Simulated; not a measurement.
Consider the ligand exchange at a Zn–O bond: `C#C[O][Zn][CH3]` + CH₃OH → `C[O][Zn][CH3]` + `C#CO`.

Computed with an electronic-structure code on PBE0-D4/def2-TZVP structures; ΔE is electronic, products minus reactants. CCSD(T)/CBS is the MP2 limit (def2-TZVPP, def2-QZVPP) plus CCSD(T) − MP2 in def2-TZVPP, frozen cores. This one scheme is used for every species. DFT in def2-TZVPP. B3LYP here is the variant with VWN-RPA as its local correlation; programs differ in this. Scalar relativity is left out up to krypton. Each species was taken in one conformer, which may not be the lowest.

Task: Is it downhill or uphill in electronic energy at CCSD(T)/CBS, and by how much? (Best estimate.)

Result: The calculation gave: Uphill: ΔE = +46.4 kJ/mol.

Task: What do these levels give: BLYP, B3LYP, BHLYP, CAM-B3LYP, SCS-MP2/def2-TZVPP, HF/def2-QZVPP? (Estimate.)

Result: The calculation gave: BLYP 42.2, B3LYP 45.8, BHLYP 50.5, CAM-B3LYP 44.4, SCS-MP2/def2-TZVPP 47.7, HF/def2-QZVPP 58.2 kJ/mol.

Largest T1 diagnostic among the species: 0.016.

At CCSD(T), def2-SVP lies +4.7 kJ/mol from the extrapolated value and def2-TZVPP +1.3 kJ/mol. Leaving LDA and LC-ωPBE aside and taking each functional with its dispersion term where it has one, the values, not all of them listed here, spread over 8.5 kJ/mol, from BLYP-D4 to BHLYP-D4. LDA lies −4.6 kJ/mol from PBE without D4. From PBE to PBE0 (25 % exact exchange), in def2-TZVPP and without D4, ΔE moves by +4.7 kJ/mol.

Wall times of runs on species here (5 to 10 atoms): CCSD(T)/def2-SVP single point (2 runs), 0.3 to 0.55 s each; BHLYP-D4/def2-TZVPP single point (4 runs), 0.55 to 6 s each; CCSD(T)/def2-TZVPP single point (2 runs), 2.7 to 6.5 s each; CCSD(T)/def2-QZVPP single point (2 runs), 33 to 87 s each. They ran on 2 to 4 threads of AMD EPYC 7R13 or Arm Neoverse V2 (where recorded). Some hosts were shared, and the program was a development build.
